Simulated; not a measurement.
Input (B97M-V/def2-TZVPD):

Input:
```yaml
crystal:
  periodic: [false, false, false]
  atoms:
    - {symbol: S, position_ang: [-0.92221320, 0.05614290, 0.47181313]}
    - {symbol: S, position_ang: [0.92278838, 0.05434478, -0.47089818]}
    - {symbol: H, position_ang: [-1.53509157, -0.87361723, -0.28708287]}
    - {symbol: H, position_ang: [1.52588870, -0.89418562, 0.27244361]}
basis:
  gaussian:
    orbitals: def2-TZVPD
hamiltonian:
  xc: {name: B97M-V}
output: {forces: true}
```

Output:

```
Functional definition: B97M-V
integrals: 0.04 GiB planned
688 factors; their error is unknown
mean field: 0.33 GiB planned
mean field evaluation 1: about -21698.0362 eV, gradient 1.3e1 eV
mean field evaluation 2: about -21698.1763 eV, gradient 1.2e1 eV
mean field evaluation 4: about -21698.5435 eV, gradient 7.9e-1 eV
mean field evaluation 8: about -21698.5364 eV, gradient 8.6e-2 eV
mean field -21698.53638278 eV, -797.4065042708 hartree, gradient 4.2e-5 eV, S^2 0.000000; 0 other end points of the search recorded, 0 dependent functions left out
the calculation of the forces begins
reference -21698.53646406 eV, -797.4065072581 hartree; 17, 17 occupied and 93, 93 virtual orbitals, 688 factors
Total energy: -21698.53646406 eV, -797.4065072581 hartree
Atom 0 at    -0.922213     0.056143     0.471813 Å, force     0.355425    -0.059944    -0.238014 eV/Å
Atom 1 at     0.922788     0.054345    -0.470898 Å, force    -0.356051    -0.060174     0.237019 eV/Å
Atom 2 at    -1.535092    -0.873617    -0.287083 Å, force     0.041124     0.059506     0.041561 eV/Å
Atom 3 at     1.525889    -0.894186     0.272444 Å, force    -0.040499     0.060611    -0.040566 eV/Å
Dipole moment:    -0.001206    -0.231651    -0.001918 e Å
```
